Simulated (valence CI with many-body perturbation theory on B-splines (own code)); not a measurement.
At⁷⁹⁺: fill in the table

Calculated by relativistic CI+MBPT: four valence electrons over a frozen Dirac-Fock core [He], radial functions for each j: 11 s, 11 p, 9 d, 7 f, 5 g, 2 h, 1 i, with the one-electron correlation potential Σ1, the two-electron term Σ2, the three-electron term Σ3, Breit, model QED; selected CI, second order for the rest (own B-spline code, finite nucleus).

The last digits are not significant, and no measured levels were compared; by estimate large intervals hold to a few tenths of a per cent, small ones and those within an open d or f shell to about a per cent. Among the levels kept, up to 270 cm⁻¹ of a level comes from second order outside the variational space, and about a tenth of that is noise between levels of different J, which matters for small intervals.

| Level | E (eV) |
| --- | --- |
| (2s^2 2p1/2^2) J=0 | 0.0 |
| (2s^2 2p1/2 2p3/2) J=1 | ? |
| (2s^2 2p1/2 2p3/2) J=2 | 2730.8 |
| (2s 2p1/2^2 2p3/2) J=2 | 3096.6 |
| (2s 2p1/2^2 2p3/2) J=1 | 3203.1 |
| (2s^2 2p3/2^2) J=2 | 5480.6 |
| (2s^2 2p3/2^2) J=0 | 5558.0 |
| (2s 2p1/2 2p3/2^2) J=2 [a] | 5777.0 |
| (2s 2p1/2 2p3/2^2) J=3 | ? |
| (2s 2p1/2 2p3/2^2) J=0 | ? |
| (2s 2p1/2 2p3/2^2) J=1 [a] | 5933.4 |
| (2s 2p1/2 2p3/2^2) J=2 [b] | ? |
| (2s 2p1/2 2p3/2^2) J=1 [b] | ? |
| (2p1/2^2 2p3/2^2) J=2 | 6345.7 |
| (2p1/2^2 2p3/2^2) J=0 | 6425.3 |
| (2s 2p3/2^3) J=2 | ? |
| (2s 2p3/2^3) J=1 | 8722.5 |
| (2p1/2 2p3/2^3) J=1 | 9082.5 |
| (2p1/2 2p3/2^3) J=2 | 9100.3 |
| (2p3/2^4) J=0 | 11887.3 |

Levels are named by their leading jj configuration (3d3/2^4 stands for four electrons in 3d with j = 3/2), which in mixed levels can hold well under half, so a name can repeat and another be missing. Letters in brackets count levels of one name in rising energy.

The levels stand in rising order. What does the calculation give for the missing energies?

(2s^2 2p1/2 2p3/2) J=1 2713.1; (2s 2p1/2 2p3/2^2) J=3 5823.5; (2s 2p1/2 2p3/2^2) J=0 5906.2; (2s 2p1/2 2p3/2^2) J=2 [b] 5940.3; (2s 2p1/2 2p3/2^2) J=1 [b] 5946.3; (2s 2p3/2^3) J=2 8617.3.

Time and hardware: the calculation behind this took 3.3 min of wall time on one thread of Arm Neoverse V2. The host was shared with other jobs.
